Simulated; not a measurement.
Species: Hg10+. Configuration: [Kr] 4d10 4f14 5s2 5p5.5 5d2 6p0.5 (fractional occupations, a model configuration). All-electron calculation, Dirac Kohn-Sham, BLYP, spin-unpolarised, spherical densities, finite nucleus; open shells are shared between the two j in proportion to 2j + 1; Fermi nuclear charge, rms radius 5.4648 fm. Program: a radial shooting solver on a logarithmic mesh with Libxc functionals.

Normalised radial functions P(r) = r R(r) (large component), r in bohr:

| r | 4f7/2 |
|---|---|
| 0.0008358 | 0.0000 |
| 0.001124 | 0.0000 |
| 0.001499 | 0.0000 |
| 0.001999 | 0.0000 |
| 0.002688 | 0.0000 |
| 0.003585 | 0.0000 |
| 0.004781 | 0.0000 |
| 0.006428 | 0.0000 |
| 0.008573 | 0.0001 |
| 0.01143 | 0.0002 |
| 0.01525 | 0.0006 |
| 0.0205 | 0.0019 |
| 0.02735 | 0.0051 |
| 0.03648 | 0.0136 |
| 0.04904 | 0.0353 |
| 0.06541 | 0.0838 |
| 0.08724 | 0.1844 |
| 0.1173 | 0.3754 |
| 0.1564 | 0.6667 |
| 0.2086 | 1.0307 |
| 0.2805 | 1.3627 |
| 0.3741 | 1.4851 |
| 0.499 | 1.3247 |
| 0.6709 | 0.9414 |
| 0.8948 | 0.5259 |
| 1.193 | 0.2152 |
| 1.605 | 0.0559 |
| 2.14 | 0.0085 |
| 2.854 | 0.0006 |
| 3.838 | 0.0000 |
| 5.119 | 0.0000 |

4f7/2: eigenvalue -270.99 eV, 0 radial nodes, <r> = 0.479 bohr, 90 % of the charge inside 0.763 bohr.

Time and hardware: the run behind this took 0.25 s on one thread (processor not recorded).
